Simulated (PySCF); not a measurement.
# Distorted geometries of Tl(CH3)3

Tl(CH3)3 (singlet). PySCF 2.14.0, RKS PBE, Tl def2-SVP with ECP60, C def2-SVP, H def2-SVP; non-relativistic Hamiltonian with scalar-relativistic core potentials where named; density fitting; no spin-orbit coupling. Relaxed geometry:

```xyz
13

Tl   -0.0036   -0.0015   -0.0006
C    -1.1089   -0.0087    1.9720
H    -2.2023    0.0003    1.8080
H    -0.8205   -0.9153    2.5394
H    -0.8078    0.8841    2.5545
C    -1.1239    0.0142   -1.9631
H    -2.2160    0.0167   -1.7906
H    -0.8302    0.9164   -2.5349
H    -0.8358   -0.8831   -2.5452
C     2.2594    0.0018    0.0139
H     2.6589   -0.2218   -0.9929
H     2.6029    1.0060    0.3333
H     2.6246   -0.7468    0.7434
```

Task: Order these distorted geometries by energy above the relaxed one, lowest first.
A.
```xyz
13

Tl    0.0824    0.0569    0.0074
C    -1.1591   -0.0512    2.0048
H    -2.1549    0.0329    1.8652
H    -0.8648   -1.0401    2.4810
H    -0.8167    0.8404    2.6531
C    -1.1878    0.0362   -1.9131
H    -2.2718    0.0329   -1.8455
H    -0.8848    0.8665   -2.5098
H    -0.7705   -0.9038   -2.5515
C     2.2949    0.0091   -0.0081
H     2.6924   -0.1481   -1.0117
H     2.6049    1.0275    0.2113
H     2.6326   -0.6970    0.7541
```
B.
```xyz
13

Tl    0.1344    0.1938    0.0199
C    -1.1978   -0.0809    1.9708
H    -2.1257    0.1417    1.8989
H    -0.7800   -0.9633    2.5830
H    -0.7936    0.6358    2.3764
C    -1.1593   -0.0376   -2.0217
H    -2.1913   -0.1907   -1.8078
H    -0.8906    0.7758   -2.3523
H    -0.8421   -0.9889   -2.6854
C     2.4199    0.3324    0.0677
H     2.7335   -0.1917   -1.1944
H     2.3333    1.1377    0.5630
H     2.5561   -0.7017    0.7192
```
C.
```xyz
13

Tl    0.0675   -0.0340   -0.0537
C    -1.0259   -0.1103    2.0395
H    -2.2296   -0.0510    1.8074
H    -0.8234   -0.8927    2.5093
H    -0.8109    0.8627    2.5456
C    -1.1363    0.0110   -1.9176
H    -2.2660    0.1194   -1.7880
H    -0.7914    0.9279   -2.4130
H    -0.7874   -0.8736   -2.5758
C     2.2819   -0.0696   -0.0142
H     2.6957   -0.1421   -0.9712
H     2.5065    1.0447    0.3081
H     2.5162   -0.7301    0.6607
```

Result: A (0.59 eV), C (1.65 eV), B (5.33 eV).

Task: Which forces (eV/Å) act in the one that lies 5.33 eV up?

Result: 
```
Tl   -1.67  -1.35  -0.55
C     4.48  -9.42  -3.46
H    -7.48   0.68  -0.83
H    -1.16   0.59  -1.00
H     4.77   8.63   5.13
C    -0.58 -11.14   3.26
H    -1.36   0.22   0.46
H     2.67   9.39  -4.55
H    -0.20   2.02   1.30
C     0.24 -12.48  -6.14
H    -0.59   2.78   3.87
H     0.89   7.37   3.57
H    -0.01   2.69  -1.06
```
Forces carry noise of the integration grid, about 0.01 to 0.03 eV/Å.

No frequency check is given that shows the relaxed geometry to be a minimum, and it was reached by following one of several unstable modes of a saddle point.

Timing: 4 timed runs behind this (inputs of 13 atoms) needed 6.8 to 24 s of wall time each, on 2 threads of Intel Xeon 6975P-C (Granite Rapids). The hosts were shared, so the times are rough.
